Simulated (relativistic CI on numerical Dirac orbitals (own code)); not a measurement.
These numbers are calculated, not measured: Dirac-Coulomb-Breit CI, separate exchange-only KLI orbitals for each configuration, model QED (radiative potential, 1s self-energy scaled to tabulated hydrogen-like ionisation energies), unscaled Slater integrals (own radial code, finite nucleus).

The strongest absorption lines from the ground level of an ion, among the configurations computed and to levels below about 6150 eV (vacuum wavelength in nm, gf): 0.23123 (0.29), 0.23241 (1.1), 0.23279 (0.28), 0.45161 (1.5), 0.45556 (1.2), 0.45675 (1.8), 1.4055 (1), 1.4168 (0.51).

Which ion is it?
A. Bh XCIII
B. Bh LXXXIX
C. Fl XCVIII
D. Bh XCI

D. Bh XCI has 17 electrons and the ground level 3s²3p⁵ ²P°3/2; the strongest line goes to 3s²3p⁴3d ²D5/2. The pattern of lines fixes the number of electrons, and along that sequence the line energies rise steadily with the charge (about as its square where n changes within one kind of shell, about linearly where n is kept but much faster in heavy ions where fine structure, which grows about as Z⁴, sets the gap, and irregularly where shells cross), which fixes Z. Configurations outside the model, such as inner-shell arrays, can give stronger lines. At this charge energies of transitions that change n are usually good to better than 1 %, and those within a shell (Δn = 0) to a few per cent.

LS names give the leading component of a level, which can be under half, so a name can repeat, a term be missing and a line seem to break the LS rules.

Timing: the run behind this needed 1.3 s (wall time) on one thread of Arm Neoverse V2. The host was shared with other jobs.
